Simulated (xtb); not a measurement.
Species: Si11Sn3H20 nanodot, form with Sn on one chosen set of sites (charge 0, multiplicity 1).

All values below come from GFN2-xTB (xtb 6.7.1).

```
xtb start.xyz --ohess tight --gfn 2 --chrg 0 --uhf 0 --iterations 400

# start.xyz
34

Sn    -2.036200     0.678800     0.678800
Si    -0.678800    -0.678800     2.036200
Si    -0.678800     2.036200    -0.678800
Sn     0.678800    -2.036200     0.678800
Si     0.678800     0.678800    -2.036200
Si     2.036200    -0.678800    -0.678800
Si    -3.393800    -0.678800    -0.678800
Si    -2.036200    -2.036200    -2.036200
Si    -0.678800    -3.393800    -0.678800
Sn    -0.678800    -0.678800    -3.393800
Si     0.678800     0.678800     3.393800
Si     0.678800     3.393800     0.678800
Si     2.036200     2.036200     2.036200
Si     3.393800     0.678800     0.678800
H     -2.879200     1.521700     1.521700
H     -1.521700    -1.521700     2.879200
H     -1.521700     2.879200    -1.521700
H      1.521700    -2.879200     1.521700
H      1.521700     1.521700    -2.879200
H      2.879200    -1.521700    -1.521700
H     -4.236700     0.164200    -1.521700
H     -4.236700    -1.521700     0.164200
H     -2.879200    -2.879200    -2.879200
H      0.164200    -4.236700    -1.521700
H     -1.521700    -4.236700     0.164200
H      0.164200    -1.521700    -4.236700
H     -1.521700     0.164200    -4.236700
H     -0.164200     1.521700     4.236700
H      1.521700    -0.164200     4.236700
H     -0.164200     4.236700     1.521700
H      1.521700     4.236700    -0.164200
H      2.879200     2.879200     2.879200
H      4.236700    -0.164200     1.521700
H      4.236700     1.521700    -0.164200
```

Output:

```
[...]
rotational constants/cm⁻¹ :        0.5302785E-02   0.3577584E-02   0.3495433E-02

 * 38 selected distances

     #   Z          #   Z                                           value/Å
     1  50 Sn       2  14 Si                                      2.5733186
     1  50 Sn       3  14 Si                                      2.5984584 (max)
     2  14 Si       4  50 Sn                                      2.5732958
     3  14 Si       5  14 Si                                      2.3652761
     4  50 Sn       6  14 Si                                      2.5983419
     5  14 Si       6  14 Si                                      2.3652022
     1  50 Sn       7  14 Si                                      2.5799676
     7  14 Si       8  14 Si                                      2.3424055
     4  50 Sn       9  14 Si                                      2.5798130
     8  14 Si       9  14 Si                                      2.3422910
     5  14 Si      10  50 Sn                                      2.5827157
     8  14 Si      10  50 Sn                                      2.5859843
     2  14 Si      11  14 Si                                      2.3217191
     3  14 Si      12  14 Si                                      2.3278351
    11  14 Si      13  14 Si                                      2.3394410
    12  14 Si      13  14 Si                                      2.3400308
     6  14 Si      14  14 Si                                      2.3270933
    13  14 Si      14  14 Si                                      2.3398653
     1  50 Sn      15   1 H                                       1.7131636
     2  14 Si      16   1 H                                       1.4594301 (min)
     3  14 Si      17   1 H                                       1.4658515
     4  50 Sn      18   1 H                                       1.7131431
     5  14 Si      19   1 H                                       1.4648555
     6  14 Si      20   1 H                                       1.4658587
     7  14 Si      21   1 H                                       1.4613952
     7  14 Si      22   1 H                                       1.4621131
     8  14 Si      23   1 H                                       1.4651673
     9  14 Si      24   1 H                                       1.4613978
     9  14 Si      25   1 H                                       1.4620925
    10  50 Sn      26   1 H                                       1.7067199
    10  50 Sn      27   1 H                                       1.7067331
    11  14 Si      28   1 H                                       1.4659202
    11  14 Si      29   1 H                                       1.4659077
    12  14 Si      30   1 H                                       1.4650836
    12  14 Si      31   1 H                                       1.4694552
    13  14 Si      32   1 H                                       1.4763622
    14  14 Si      33   1 H                                       1.4650400
    14  14 Si      34   1 H                                       1.4694811

 * 4 distinct bonds (by element types)

   Z      Z             #   av. dist./Å        max./Å        min./Å
   1 H   14 Si         16     1.4653382     1.4763622     1.4594301
  14 Si  14 Si         10     2.3411159     2.3652761     2.3217191
   1 H   50 Sn          4     1.7099399     1.7131636     1.7067199
  14 Si  50 Sn          8     2.5839869     2.5984584     2.5732958

           -------------------------------------------------
          |               Frequency Printout                |
           -------------------------------------------------
 projected vibrational frequencies (cm⁻¹)
eigval :       -0.00    -0.00     0.00     0.00     0.00     0.00
eigval :       40.27    41.40    47.95    56.17    56.85    62.33
eigval :       74.88    74.91    82.74    89.98    92.31    98.10
eigval :      101.80   129.40   132.84   149.85   156.11   166.35
eigval :      194.01   220.69   228.74   231.99   237.25   256.25
eigval :      257.56   271.21   277.56   300.09   313.40   317.81
eigval :      320.93   325.52   332.69   353.71   365.33   367.33
eigval :      387.96   388.99   398.86   402.38   420.10   435.05
eigval :      435.59   438.76   452.81   467.99   474.22   477.49
eigval :      489.08   490.01   501.01   505.70   506.87   510.93
eigval :      515.93   517.77   519.74   523.97   525.79   535.16
eigval :      544.58   551.11   561.76   562.25   573.31   576.13
eigval :      584.02   592.23   599.13   633.90   758.56   794.67
eigval :      804.70   813.29   816.86   830.06  1466.89  1536.36
eigval :     1537.01  1625.87  2079.77  2150.67  2155.09  2158.09
eigval :     2159.93  2165.87  2167.30  2183.30  2186.54  2195.15
eigval :     2199.37  2204.14  2208.57  2214.54  2221.61  2226.42
 reduced masses (amu)
   1: 78.60   2: 67.10   3: 63.67   4: 71.53   5: 68.60   6: 56.07   7: 65.44   8: 78.79
   9: 66.50  10: 58.15  11: 78.28  12: 39.99  13: 44.25  14: 40.52  15: 72.68  16: 26.46
  17: 24.76  18: 44.11  19: 47.52  20: 36.59  21: 29.48  22: 37.54  23: 21.91  24: 43.03
  25: 33.00  26: 30.34  27: 39.64  28: 37.28  29: 30.27  30: 33.80  31: 42.93  32: 39.95
  33: 39.96  34:  7.21  35: 11.14  36: 11.43  37: 25.05  38: 12.64  39: 15.39  40: 24.46
  41: 19.24  42: 19.37  43:  7.14  44: 19.01  45:  6.15  46: 19.92  47: 20.45  48:  7.23
  49:  8.00  50: 17.54  51: 22.56  52:  6.07  53: 16.31  54: 15.28  55:  4.44  56:  3.88
  57:  3.76  58:  1.87  59:  4.78  60:  2.44  61:  4.97  62:  3.25  63:  5.43  64:  8.53
  65:  5.51  66:  6.33  67:  4.02  68:  5.17  69:  4.83  70:  3.46  71:  5.77  72:  5.53
  73:  4.75  74:  4.65  75:  4.83  76:  5.40  77:  2.20  78:  2.18  79:  2.22  80:  2.19
  81:  2.17  82:  2.27  83:  2.03  84:  2.07  85:  2.09  86:  2.11  87:  1.91  88:  1.90
  89:  1.90  90:  1.93  91:  1.91  92:  1.91  93:  1.84  94:  2.03  95:  1.64  96:  1.92
  97:  1.91  98:  1.93  99:  1.84 100:  1.65 101:  1.93 102:  2.11
 IR intensities (km·mol⁻¹)
   1:  0.01   2:  0.04   3:  0.02   4:  0.03   5:  0.05   6:  0.05   7:  0.61   8:  0.04
   9:  0.07  10:  1.00  11:  0.18  12:  0.23  13:  0.63  14:  0.44  15:  2.01  16:  0.56
  17:  1.03  18:  8.84  19:  0.58  20:  4.49  21:  4.88  22:  1.08  23:  3.23  24:  0.37
  25:  0.53  26:  0.38  27: 16.55  28:  8.53  29: 21.33  30: 17.43  31:  0.11  32:  1.45
  33:  2.71  34:  1.65  35:  6.20  36:  6.44  37: 12.63  38:  3.19  39:  0.00  40:  7.95
  41:  2.52  42:  0.16  43:  6.95  44: 10.10  45:  5.99  46:  1.40  47:  2.15  48: 28.22
  49:  4.38  50:  8.34  51: 23.35  52:  0.14  53:  1.84  54:  3.59  55:  0.33  56:115.85
  57:197.53  58:  0.02  59: 37.41  60:  0.10  61: 43.53  62: 14.24  63: 40.05  64:  9.34
  65:  1.23  66: 81.47  67:104.29  68:  5.33  69: 61.48  70:  0.42  71: 46.19  72:117.58
Refinement of some symmetry elements was terminated before convergence was reached.
Some symmetry elements may remain unidentified.
Molecule has the following symmetry elements: (sigma)
It seems to be the Cs point group
  73:664.56  74:406.20  75:907.56  76:649.06  77:301.80  78:338.37  79:463.65  80:333.86
  81:325.78  82:268.73  83:798.14  84:801.03  85:283.61  86:430.08  87:455.57  88: 12.89
  89:  9.90  90:245.36  91:325.46  92:303.63  93:887.30  94: 33.91  95:142.88  96:277.99
  97:591.45  98: 35.42  99:  5.10 100:349.11 101:261.82 102:614.99
 Raman intensities (Ä⁴*amu⁻¹)
   1:  0.00   2:  0.00   3:  0.00   4:  0.00   5:  0.00   6:  0.00   7:  0.00   8:  0.00
   9:  0.00  10:  0.00  11:  0.00  12:  0.00  13:  0.00  14:  0.00  15:  0.00  16:  0.00
  17:  0.00  18:  0.00  19:  0.00  20:  0.00  21:  0.00  22:  0.00  23:  0.00  24:  0.00
  25:  0.00  26:  0.00  27:  0.00  28:  0.00  29:  0.00  30:  0.00  31:  0.00  32:  0.00
  33:  0.00  34:  0.00  35:  0.00  36:  0.00  37:  0.00  38:  0.00  39:  0.00  40:  0.00
  41:  0.00  42:  0.00  43:  0.00  44:  0.00  45:  0.00  46:  0.00  47:  0.00  48:  0.00
  49:  0.00  50:  0.00  51:  0.00  52:  0.00  53:  0.00  54:  0.00  55:  0.00  56:  0.00
  57:  0.00  58:  0.00  59:  0.00  60:  0.00  61:  0.00  62:  0.00  63:  0.00  64:  0.00
  65:  0.00  66:  0.00  67:  0.00  68:  0.00  69:  0.00  70:  0.00  71:  0.00  72:  0.00
  73:  0.00  74:  0.00  75:  0.00  76:  0.00  77:  0.00  78:  0.00  79:  0.00  80:  0.00
  81:  0.00  82:  0.00  83:  0.00  84:  0.00  85:  0.00  86:  0.00  87:  0.00  88:  0.00
  89:  0.00  90:  0.00  91:  0.00  92:  0.00  93:  0.00  94:  0.00  95:  0.00  96:  0.00
  97:  0.00  98:  0.00  99:  0.00 100:  0.00 101:  0.00 102:  0.00
 output can be read by thermo (or use thermo option).
 writing <g98.out> molden fake output.
 recommended (thermochemical) frequency scaling factor: 1.0
           -------------------------------------------------
          |             Thermodynamic Functions             |
           -------------------------------------------------

cs  symmetry found (for desy threshold:  0.10E+00) used in thermo

          ...................................................
          :                      SETUP                      :
          :.................................................:
          :  # frequencies                          96      :
          :  # imaginary freq.                       0      :
          :  linear?                             false      :
          :  only rotor calc.                    false      :
          :  symmetry                               cs      :
          :  rotational number                       1      :
          :  scaling factor                  1.0000000      :
          :  rotor cutoff                   50.0000000 cm⁻¹ :
          :  imag. cutoff                  -20.0000000 cm⁻¹ :
          :.................................................:

    mode    ω/cm⁻¹     T·S(HO)/kcal·mol⁻¹    T·S(FR)/kcal·mol⁻¹   T·S(vib)
   ------------------------------------------------------------------------
       1     40.27    -1.56408 ( 29.61%)    -1.12066 ( 70.39%)    -1.25195
       2     41.40    -1.54764 ( 31.98%)    -1.11242 ( 68.02%)    -1.25160
       3     47.95    -1.46098 ( 45.83%)    -1.06892 ( 54.17%)    -1.24858
       4     56.17    -1.36770 ( 61.44%)    -1.02204 ( 38.56%)    -1.23440
       5     56.85    -1.36066 ( 62.56%)    -1.01850 ( 37.44%)    -1.23257
       6     62.33    -1.30647 ( 70.72%)    -0.99122 ( 29.28%)    -1.21417
       7     74.88    -1.19882 ( 83.41%)    -0.93690 ( 16.59%)    -1.15538
       8     74.91    -1.19857 ( 83.44%)    -0.93678 ( 16.56%)    -1.15521
       9     82.74    -1.14036 ( 88.23%)    -0.90733 ( 11.77%)    -1.11294
      10     89.98    -1.09140 ( 91.29%)    -0.88249 (  8.71%)    -1.07321
      11     92.31    -1.07650 ( 92.07%)    -0.87492 (  7.93%)    -1.06052
      12     98.10    -1.04106 ( 93.68%)    -0.85689 (  6.32%)    -1.02942
      13    101.80    -1.01953 ( 94.50%)    -0.84591 (  5.50%)    -1.00998
      14    129.40    -0.88101 ( 97.82%)    -0.77485 (  2.18%)    -0.87870
      15    132.84    -0.86599 ( 98.03%)    -0.76708 (  1.97%)    -0.86405
      16    149.85    -0.79730 ( 98.78%)    -0.73139 (  1.22%)    -0.79649
      17    156.11    -0.77410 ( 98.96%)    -0.71925 (  1.04%)    -0.77353
      18    166.35    -0.73831 ( 99.19%)    -0.70044 (  0.81%)    -0.73800
      19    194.01    -0.65270 ( 99.56%)    -0.65487 (  0.44%)    -0.65270
      20    220.69    -0.58241 ( 99.74%)    -0.61670 (  0.26%)    -0.58250
      21    228.74    -0.56315 ( 99.77%)    -0.60609 (  0.23%)    -0.56325
      22    231.99    -0.55561 ( 99.78%)    -0.60192 (  0.22%)    -0.55571
      23    237.25    -0.54365 ( 99.80%)    -0.59527 (  0.20%)    -0.54375
      24    256.25    -0.50303 ( 99.86%)    -0.57244 (  0.14%)    -0.50313
      25    257.56    -0.50038 ( 99.86%)    -0.57094 (  0.14%)    -0.50048
      26    271.21    -0.47360 ( 99.88%)    -0.55564 (  0.12%)    -0.47369
      27    277.56    -0.46173 ( 99.89%)    -0.54878 (  0.11%)    -0.46182
   ------------------------------------------------------------------------

   temp. (K)  partition function   enthalpy   heat capacity  entropy
                                   cal/mol     cal/K/mol   cal/K/mol   J/K/mol
 298.15  VIB  0.398E+13            18610.383    108.351    115.555
         ROT  0.205E+08              888.752      2.981     36.441
         INT  0.818E+20            19499.136    111.332    151.996
         TR   0.174E+29             1481.254      4.968     45.434
         TOT                       20980.3894   116.2998   197.4305   826.0494

       T/K    H(0)-H(T)+PV         H(T)/Eh          T*S/Eh         G(T)/Eh
   ------------------------------------------------------------------------
    298.15    0.334344E-01    0.192422E+00    0.938056E-01    0.986164E-01
   ------------------------------------------------------------------------

         :::::::::::::::::::::::::::::::::::::::::::::::::::::
         ::                  THERMODYNAMIC                  ::
         :::::::::::::::::::::::::::::::::::::::::::::::::::::
         :: total free energy         -35.328922715288 Eh   ::
         ::.................................................::
         :: total energy              -35.427539153364 Eh   ::
         :: zero point energy           0.158987680026 Eh   ::
         :: G(RRHO) w/o ZPVE           -0.060371241950 Eh   ::
         :: G(RRHO) contrib.            0.098616438076 Eh   ::
         :::::::::::::::::::::::::::::::::::::::::::::::::::::

optimized geometry written to: xtbopt.xyz

           -------------------------------------------------
          | TOTAL ENERGY              -35.427539153364 Eh   |
          | TOTAL ENTHALPY            -35.235117094579 Eh   |
          | TOTAL FREE ENERGY         -35.328922715288 Eh   |
          | GRADIENT NORM               0.000711994320 Eh/α |
          | HOMO-LUMO GAP               2.673051118636 eV   |
           -------------------------------------------------

------------------------------------------------------------------------
```

Cost: about 29 core-seconds (a rough figure).
